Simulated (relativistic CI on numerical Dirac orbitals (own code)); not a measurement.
One change at a time: Lv⁷⁰⁺

Base calculation: Dirac-Coulomb-Breit CI, KLI orbitals optimised for each configuration, a model potential for QED, unscaled Slater integrals.

Configuration list (outside the closed core [Ar] 3d10): 4s2.4p6.4d10, 4s2.4p6.4d9.4f, 4s2.4p5.4d10.4f, 4s2.4p6.4d9.5s, 4s.4p6.4d10.4f, 4s2.4p6.4d9.5p, 4s2.4p6.4d9.5d, 4s2.4p5.4d10.5s, 4p6.4d10.4f2, 4p6.4d9.4f3, 4p5.4d10.4f3, 4p6.4d9.4f2.5s, 4p6.4d9.4f2.5p, 4p6.4d9.4f2.5d. Double excitations out of closed p, d and f shells are left out; levels of such configurations are missing from the list, as are those of other unlisted configurations, and high levels can miss mixing partners. These lack a partner that the ground configuration has and come out too high: 4s2.4p5.4d10.5s.

Variants: (1) P86 correlation estimate; (2) configuration mixing switched off; (3) non-relativistic limit. Shifts of the energy above 4s2.4p6.4d10 1S_0, in eV, for the lowest level and the first level of each name with at least 55 % of one term (blank where a level changes its place among those of its configuration and J or its character, or is not in the variant):

```tsv
Level	Base	Δ(1)	Δ(2)	Δ(3)
4s2.4p6.4d10 1S_0	0.00	0.00	0.00	0.00
4s2.4p6.4d9.4f 3P°_0	395.79	+2.62	-0.16	-9.59
4s2.4p6.4d9.4f 3P°_1	403.40	+2.62	-0.16	-17.21
4s2.4p6.4d9.4f 3H°_6	461.83	+2.62	-0.17	-65.33
4s2.4p6.4d9.4f 3F°_4	471.89	+2.62	-0.11	-68.03
4s2.4p6.4d9.4f 3G°_5	475.11	+2.62	-0.17	
4s2.4p6.4d9.4f 3H°_4	585.14	+2.62	-0.17	
4s2.4p6.4d9.4f 3G°_3	599.49	+2.62	-0.16	-188.96
4s2.4p6.4d9.4f 1P°_1	640.09	+2.62	-0.05	-154.42
4s2.4p5.4d10.4f 3D_1	965.11	+2.81	-0.16	-223.52
4s2.4p5.4d10.4f 3G_5	1026.45	+2.81	-0.15	-280.08
4s2.4p5.4d10.4f 3F_4	1039.00	+2.81	-0.16	
4s2.4p5.4d10.4f 1D_2	1040.11	+2.81	-0.14	
4s2.4p6.4d9.5s 3D_3	1313.62	+1.79	-0.11	+607.41
4s2.4p6.4d9.5s 1D_2	1316.34	+1.79	-0.15	
4s2.4p6.4d9.5s 3D_1	1493.30	+1.79	-0.10	+427.72
4s2.4p6.4d9.5s 3D_2	1494.87	+1.79	-0.13	
4s2.4p6.4d9.5p 3F°_2	1613.22	+1.97	-0.12	+398.27
4s2.4p5.4d10.5s 3P°_2	1870.60	+1.97	+4.88	
4s2.4p6.4d9.5p 3F°_4	1891.80	+1.97	-0.15	+119.69
4s2.4p6.4d9.5p 3D°_3	1897.50	+1.97	-0.16	
4s2.4p5.4d10.4f 3G_3	2051.93	+2.81	-0.07
```

At this charge energies of transitions that change n are usually good to better than 1 %, and those within a shell (Δn = 0) to a few per cent.

Ionisation energy from the two ground configurations alone: base 5386.71 eV; P86 correlation estimate 5389.24 eV.

LS names give the leading component of a level, which can be under half, so a name can repeat, a term be missing and a line seem to break the LS rules.

Run times: 4 timed runs behind this took 1.8 to 3.2 s of wall time each, on one thread of Arm Neoverse N1. The hosts were shared with other jobs, which can slow a run.
